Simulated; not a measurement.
The numbers below are computed, except where a source is named.
Initial-state core-level shifts of neutral radium when its valence configuration changes from [Rn] 7s2. Code: a radial shooting solver on a logarithmic mesh with Libxc functionals. Model: scalar-relativistic Kohn-Sham, PBE, spin-polarised, spherical densities, finite nucleus; open shells are filled with parallel spins first (spin-orbit coupling, left out, can overturn this in heavy ions); Fermi nuclear charge, rms radius 5.7211 fm. Shifts are changes of the shell-averaged eigenvalues in eV (positive: less bound); the change of the density at the nucleus, which sets a Mossbauer isomer shift, is in e/bohr^3, on a base of 4.848e+06.

| valence | 1s | 3s | 3d | 4d | density at nucleus |
|---|---|---|---|---|---|
| 5f1 7s1 | -3.042 | -3.012 | -3.013 | -3.009 | -58.5 |
| 7s1 7p1 | -1.251 | -1.254 | -1.254 | -1.253 | -74.8 |
| 7s1.5 7p0.5 | -0.677 | -0.678 | -0.678 | -0.678 | -35.4 |
| 5f0.5 7s1 7p0.5 | -2.649 | -2.647 | -2.647 | -2.646 | -64.3 |
| 6d1 7s1 | +0.582 | +0.612 | +0.615 | +0.611 | -82.9 |
| 7p2 | -2.540 | -2.545 | -2.544 | -2.544 | -157.3 |
| 6d0.5 7s1.5 | +0.273 | +0.289 | +0.290 | +0.288 | -43.3 |
| 7s0.5 7p1.5 | -1.906 | -1.910 | -1.910 | -1.910 | -116.0 |

Time and hardware: 9 timed runs behind this took 0.52 to 1.5 s of wall time each (median 0.55 s), on one thread (processor not recorded).
